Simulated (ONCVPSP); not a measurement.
**Logarithmic derivatives: Fe, ONCV**

```json
{
  "Element": "iron (Fe)",
  "Generator": "ONCVPSP 4.0.1",
  "Type": "optimised norm-conserving Vanderbilt (ONCV)",
  "Functional": "LDA (Perdew-Wang 92)",
  "Relativity": "scalar-relativistic",
  "Frozen core": "[Ne]",
  "Valence charge": "16",
  "Reference configuration": "3s2 3p6 3d6 4s2",
  "Partial waves": "3s+4s: rc 1.15 bohr, ncon 4, nbas 8, qcut 13.5 1/bohr, 2 projectors; 3p: rc 1.15 bohr, ncon 4, nbas 9, qcut 14.2 1/bohr, 2 projectors, debl 3.1 Ha; 3d: rc 1.35 bohr, ncon 4, nbas 8, qcut 12.7 1/bohr, 2 projectors, debl 3 Ha",
  "Local potential": "polynomial inside 1.05 bohr (lpopt 5, dvloc0 0 Ha)",
  "Core correction": "polynomial model core, fcfact 0.65"
}
```

The phase is arctan(r·R′/R) of the radial function R(r), unwrapped; energies in Ha, scanned from -5 to 5 Ha. A pole is an energy at which the radial function vanishes at the test radius. The pseudo phase is shifted by a multiple of π to meet the all-electron one at the reference energy, and phase errors are pseudo minus all-electron; the curves can meet again beyond the range given. Levels narrower than the energy grid can be missing from the lists of poles.

```json
{"channel": "s", "radius (bohr)": "1.17", "reference energy (Ha)": "-0.20", "poles, all-electron": "-1.94", "poles, pseudo": "-1.94", "unbroken range about the reference energy with phases within 0.05 rad": "the whole range", "phase error 1 Ha above the reference energy (rad)": "+0.000"}
{"channel": "p", "radius (bohr)": "1.17", "reference energy (Ha)": "-2.20", "poles, all-electron": "-0.57", "poles, pseudo": "-0.57", "unbroken range about the reference energy with phases within 0.05 rad": "the whole range", "phase error 1 Ha above the reference energy (rad)": "-0.000"}
{"channel": "d", "radius (bohr)": "1.37", "reference energy (Ha)": "-0.28", "poles, all-electron": "0.63", "poles, pseudo": "0.63", "unbroken range about the reference energy with phases within 0.05 rad": "the whole range", "phase error 1 Ha above the reference energy (rad)": "+0.000"}
```

Phases in the d channel:

```
E (Ha)  all-electron  pseudo
 -4.96         1.264   1.264
 -4.72         1.253   1.253
 -4.48         1.241   1.241
 -4.24         1.227   1.227
 -4.00         1.212   1.212
 -3.76         1.195   1.195
 -3.52         1.175   1.175
 -3.28         1.152   1.152
 -3.04         1.125   1.125
 -2.80         1.092   1.092
 -2.56         1.051   1.051
 -2.32         1.000   1.000
 -2.08         0.932   0.932
 -1.84         0.840   0.840
 -1.60         0.708   0.708
 -1.36         0.508   0.508
 -1.12         0.202   0.203
 -0.88        -0.221  -0.221
 -0.64        -0.660  -0.660
 -0.40        -0.992  -0.992
 -0.16        -1.212  -1.212
  0.08        -1.361  -1.361
  0.32        -1.468  -1.468
  0.56        -1.550  -1.550
  0.80        -1.618  -1.618
  1.04        -1.678  -1.678
  1.28        -1.734  -1.734
  1.52        -1.789  -1.789
  1.76        -1.847  -1.847
  2.00        -1.910  -1.910
  2.24        -1.984  -1.984
  2.48        -2.072  -2.072
  2.72        -2.184  -2.184
  2.96        -2.331  -2.331
  3.20        -2.528  -2.528
  3.44        -2.788  -2.787
  3.68        -3.101  -3.099
  3.92        -3.421  -3.419
  4.16        -3.696  -3.694
  4.40        -3.906  -3.904
  4.64        -4.061  -4.058
  4.88        -4.175  -4.173
```

The ONCVPSP run behind this needed 3.8 s of wall time on one thread (processor not recorded).
